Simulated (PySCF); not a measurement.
Species: CH10OSi3.
Cartesian coordinates in Å at the PBE0-D3(BJ)/def2-SVP level; atoms count from 1:
```
atom  x, y, z in Å
C1    -2.9089   -0.0781   -0.2886
Si2   -1.1908    0.2891    0.3991
Si3    0.3848   -1.2051   -0.4982
O4     1.9091   -0.9145    0.1093
Si5    3.0287    0.2771    0.3768
H6    -3.6500    0.6257    0.1197
H7    -3.2259   -1.0991   -0.0264
H8    -2.9192    0.0127   -1.3856
H9    -0.7812    1.6894    0.0544
H10   -1.1890    0.1789    1.8932
H11    0.0244   -2.6174   -0.1692
H12    0.3994   -1.0725   -1.9922
H13    4.1301   -0.2888    1.2048
H14    3.5838    0.7735   -0.9190
H15    2.3992    1.4252    1.0995
```

Computed with PySCF at PBE0/def2-SVPD, non-relativistic, on one gas-phase PBE0-D3(BJ)/def2-SVP geometry that isn't relaxed in the solvent. The solvent is an IEF-PCM continuum (van der Waals radii × 1.2), and excitations are vertical TDDFT with non-equilibrium linear response and a frozen core. Specific hydrogen bonds and non-electrostatic terms are outside this model.

```csv
run,E − E(gas) (kcal/mol),HOMO (eV),HOMO–LUMO gap (eV),dipole (D),lowest singlet (eV),static polarisability (au)
gas,0.00,-7.65,7.06,1.12,5.82,100.3
P,-1.20,-7.57,7.07,1.48,5.82,135.2
Q,-1.03,-7.57,7.07,1.43,5.82,129.3
```

Q: The runs were made in acetonitrile and dichloromethane. Which run belongs to which solvent?

A: P = acetonitrile, Q = dichloromethane. The dielectric constants are 8.93 (dichloromethane), 35.69 (acetonitrile), and the energy falls further as ε rises. The optical constants n² used for the excitations are 2.03, 1.81 in the same order. In this model the ground state sees the solvent through ε alone.

Q: How constant is the ratio of the lowering to (ε − 1)/(2ε + 1)?

A: 
```json
{"solvent": "dichloromethane", "(ε − 1)/(2ε + 1)": "0.420", "E − E(gas) (kcal/mol)": "-1.03", "ratio (kcal/mol)": "-2.4", "polarisation term (kcal/mol)": "-1.14"}
{"solvent": "acetonitrile", "(ε − 1)/(2ε + 1)": "0.479", "E − E(gas) (kcal/mol)": "-1.20", "ratio (kcal/mol)": "-2.5", "polarisation term (kcal/mol)": "-1.36"}
```

The ratio changes by +2.6 % in size from dichloromethane to acetonitrile. The polarisation term is half the interaction of the solute with the induced surface charges.

Run times: 3 timed runs behind this (TDDFT PBE0/def2-SVPD; inputs of 15 atoms) took 52 to 60 s of wall time each, on one thread (processor not recorded).
